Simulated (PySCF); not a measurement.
PtH2(CO)2 at several levels of theory

Computed with PySCF 2.14.0 (density fitting, no spin-orbit coupling) at the geometry relaxed with BP86:

```xyz
7
PtH2(CO)2 (singlet)
Pt    0.1623    0.1623    0.0000
H     1.7699    0.3475    0.0000
H     0.3475    1.7699    0.0000
C    -1.7884    0.4144    0.0000
O    -2.9115    0.6693    0.0000
C     0.4144   -1.7884    0.0000
O     0.6693   -2.9115    0.0000
```

```
    level                                                           basis    state  HOMO (eV)  gap (eV)  charge on Pt1 (e)  dipole about the centre of mass (D)  largest force component (eV/Å)
     BP86      Pt def2-SVP with ECP60, H def2-SVP, C def2-SVP, O def2-SVP  singlet      -6.88      3.58               0.05                                 1.52                            0.01
CAM-B3LYP                                                        the same  singlet      -9.27      7.92               0.02                                 1.93                            2.50
    B3LYP                                                        the same  singlet      -7.76      5.16               0.04                                 1.73                            1.85
     TPSS                                                        the same  singlet      -6.81      3.69               0.08                                 1.63                            0.41
     BP86  Pt def2-TZVP with ECP60, H def2-TZVP, C def2-TZVP, O def2-TZVP  singlet      -6.91      3.48               0.17                                 1.27                            0.56
     BP86         Pt x2c-SVPall, H x2c-SVPall, C x2c-SVPall, O x2c-SVPall  singlet      -6.91      3.54              -0.05                                 1.52                            0.35
```

Charges are Mulliken's, which hang on the basis. The relaxation used the grid (50, 194), these runs (75, 302) or, all-electron (x2c bases, spin-free X2C Hamiltonian), (99, 590).

Problem. What does TPSSh with Pt def2-SVP with ECP60, H def2-SVP, C def2-SVP, O def2-SVP give here?

Solution. state singlet, HOMO (eV) -7.30, gap (eV) 4.51, charge on Pt1 (e) 0.08, dipole about the centre of mass (D) 1.69, largest force component (eV/Å) 1.12. Time: 6 s on 2 threads of Arm Neoverse V1, on a shared host, from an already converged density.

In the first row's basis the gap widens with exact exchange: 3.6 to 3.7 eV for BP86, TPSS (none); 4.5 to 5.2 eV for TPSSh, B3LYP (a fixed share); 7.9 eV for CAM-B3LYP (rising or full at long range).
